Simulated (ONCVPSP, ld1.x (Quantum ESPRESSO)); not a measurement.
Pseudopotentials across the periodic table

Generated with ld1.x 7.5 (TM, RRKJ, ultrasoft, PAW), atompaw 4.2 or ONCVPSP 4.0.1. The cutoff is in Ry: for ld1.x and atompaw files where the sum of valence levels is converged to 10 mRy in a Bessel basis, for ONCV files where the hardest occupied wave has 1 mHa per electron of residual kinetic energy. The error is the largest all-electron minus pseudo excitation energy over each file’s own test configurations (ionisations up to +4, promotions, holes and added fractions of an electron), all of which were solved. The labels leave out finer settings (local radius, basis sizes, second energies), which also bear on the numbers. Spin-polarised tests are not counted. The rows are a selection from randomly drawn settings: files with unsolved tests, undetermined cutoffs or missed reference levels are left out.

A true bound ghost makes a file unfit for plane-wave use even where its test errors are small: the radial tests pick states by their node count and pass the ghost by.

```tsv
element	potential	cutoff (Ry)	largest error (meV)	bound ghosts
Be	ONCV, LDA (Perdew-Zunger), scalar-relativistic, rc 0.70/0.65/0.70 (spd), local smoothed, core correction no, reference 1s2 2s2, qcut 24.2/18.8/20, projectors 3/3/2	295	+2.6	none
F	ONCV, PBE, scalar-relativistic, rc 0.58/1.64/1.42 (spd), local s, core correction yes, reference 2s1 2p6, qcut 8.9/5.9/5.3, projectors 0/1/1	192	+1497	none
Mg	ONCV, PBEsol, fully relativistic, rc 1.05/0.85 (sp), local smoothed, core correction no, reference 2s2 2p6, qcut 13/14, projectors 1/2	163	+53	none
Ni	TM, LDA (PZ), scalar-relativistic, rc 2.15/0.80/1.00 (spd), local smoothed, core correction yes, reference 3p6 3d8 4s2 4p0	230	-109	s
Ru	ONCV, BLYP, scalar-relativistic, rc 1.65/1.70/2.15 (spd), local smoothed, core correction no, reference 4s2 4p6 4d7 5s1, qcut 7.9/8.2/6.9, projectors 2/2/3	42	+35	none
Re	ONCV, PBE, scalar-relativistic, rc 1.65/1.65/1.85 (spd), local smoothed, core correction yes, reference 5s2 5p6 5d5 6s1.5, qcut 6/7.5/5.5, projectors 2/3/2	38	-48	none
Am	ONCV, PBE, scalar-relativistic, rc 2.00/2.75/2.15/1.70 (spdf), local smoothed, core correction no, reference 5f7 6s2 6p6 7s1 7p1, qcut 5/5.9/5.2/9.6, projectors 2/2/1/2	76	+61	none
```

Problem. Fill in the row for W: ONCV, LDA (Perdew-Zunger), scalar-relativistic, rc 1.75/2.00/2.40/2.20 (spdf), local smoothed, core correction no, reference 5s2 5p6 5d4 6s1 6p1, qcut 8.6/8.8/7.9/4.5, projectors 2/2/2/1.

Solution. cutoff 47 Ry, largest error -242 meV, bound ghosts: none.

Timing: 8 timed runs behind this took 1.4 to 9 s of wall time each (median 4 s), on one thread (processor not recorded).
